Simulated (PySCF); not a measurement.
# Structure from NMR data

Molecular formula: C$_{7}$H$_{7}$FN$_{2}$. Simulated spectra:

¹H NMR (400 MHz, computed): δ 11.26 (br s, 1H), 9.30 (m, 1H), 8.95 (d, 1H), 8.54 (m, 1H), 8.14 (m, 1H), 7.50 (m, 1H), 6.25 (m, 1H).

¹³C{¹H} NMR (computed): δ 180.7 (CH), 154.9 (CH), 154.7 (CH), 138.0 (C), 135.9 (CH), 127.6 (CH), 97.5 (CH).

- NMR shieldings at PBE0/pcSseg-1/GIAO
- coordinates at the GFN2-xTB level
- code: PySCF 2.14.0 with density-fitted response routines
- non-relativistic Hamiltonian, gas phase, single conformer

Referencing at the same level of theory: TMS for ¹H and ¹³C.

Question: Choose the structure that fits.
A. C#Cc1cc(F)nn1CC
B. [H]/N=C/[C@@H](F)c1cccnc1
C. C#Cc1c(C)nn(C)c1F
D. C=Cc1cnnc(C)c1F

Answer: B. 

The formula gives 5 degrees of unsaturation (1 ring in the answer). 7 carbon signals for 7 carbons: no two carbons are equivalent. Carbon types of the structure: 1 × C, 6 × CH, leaving 1 H on heteroatoms. δC 154.9, 154.7: aromatic CH next to a ring nitrogen; the adjacent pyridine-type nitrogen withdraws density from it. δC 135.9, 127.6: aromatic CH; the aromatic region. δC 97.5: sp3 CH bonded to F, on an aromatic ring; the inductive effect lowers its shielding. δH 11.26: hydrogen on an imine nitrogen; exchangeable; this is the value without hydrogen bonding to other molecules. δH 9.30, 8.95: hydrogen on an aromatic CH next to a ring nitrogen; ring current plus the neighbouring ring nitrogen.

The others: C#Cc1c(C)nn(C)c1F would give 3 signals for carbon-bound and other non-exchanging H, not 6; C=Cc1cnnc(C)c1F would give 5 signals for carbon-bound and other non-exchanging H, not 6; C#Cc1cc(F)nn1CC would give 4 signals for carbon-bound and other non-exchanging H, not 6.

Exchangeable OH/NH protons stand at their gas-phase positions; hydrogen bonding in a real sample shifts them, mostly to higher δ. Splittings by ¹⁹F in the carbon and heteronuclear signals aren't shown, as no couplings were computed. Shifts are as computed. Against solution values, carbons near 30 ppm lie about +3 ppm off and those near 130 ppm about +5 ppm. Of 1211 compounds with measured shifts, 218 miss one by over three times the rms of a fit or turn the order of signals round; such compounds aren't used in these exercises. Multiplicities follow the n + 1 count of equivalent neighbours, as no J values were calculated; m marks all less simple cases, F and P coupling included.

Cost: 4 timed runs behind this (PBE0/pcSseg-1 NMR shielding; inputs of 17 atoms) took 47 s to 2.2 min of wall time each, on one thread of Arm Neoverse V1 or Intel Xeon at 2.5 GHz (where recorded). Some hosts were shared with other jobs, which can slow a run.
